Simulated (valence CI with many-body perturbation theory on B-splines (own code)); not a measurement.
# Fm⁸⁷⁺: key properties

Calculated by valence CI with perturbative core correlation (CI+MBPT): three valence electrons over a frozen Dirac-Fock core [Ne], a basis of 11 s, 11 p, 10 d, 8 f, 5 g, 2 h functions for each j, with the one-electron correlation potential Σ1 (screened to all orders), the two-electron term Σ2, the three-electron term Σ3, Breit, model QED; selected single and double excitations, second order for the rest, scaled by the run's own slope (own B-spline code, finite nucleus).

No measured spectrum was set against this ion. As an estimate, large intervals hold to a few tenths of a per cent, small ones and those within an open d or f shell to about a per cent.

Levels are named by their leading jj configuration (3d3/2^4 stands for four electrons in 3d with j = 3/2), which in mixed levels can hold well under half, so a name can repeat and another be missing.

Rates and lifetimes use the calculated energies. Strong lines usually hold to 10 to 20 %, long lifetimes can be off by a factor of two.

**Question.** What is the ground level?

**Answer.** (3s^2 3p1/2) J=1/2, composition 100 % 3s²3p ²P°, g = 0.626.

**Question.** Name the longest-lived excited levels whose lifetime is computed, and their main decay.

**Answer.** (3s 3p3/2 3d5/2) J=9/2 at 4112.8 eV lives 49.4 ps, mostly by M1 to (3s 3p1/2 3d5/2) J=7/2; (3s 3p1/2 3p3/2) J=5/2 at 1883.7 eV lives 26.7 ps, mostly by E1 to (3s^2 3p3/2) J=3/2; (3s^2 3p3/2) J=3/2 at 1623.2 eV lives 25.9 ps, mostly by E1 to (3s 3p1/2^2) J=1/2.

**Question.** What is the ionisation energy?

**Answer.** 14402 eV; NIST lists 14400 ± 250 eV (theoretical).

**Question.** Where does the other parity begin?

**Answer.** At (3s 3p1/2^2) J=1/2, 281.1 eV.

**Question.** How well does LS coupling describe the low levels?

**Answer.** Among the lowest 20 levels the leading LS term, summed over configurations, holds 60 % on average. For single configurations the figures are 56 % in LS and 92 % in jj coupling. Terms mix most in the J = 5/2 level at 2852.8 eV, where the leading one holds 37 %.

A run of the calculation behind this took 68 s (wall time) on one thread of Arm Neoverse V1. The host was shared with other jobs.
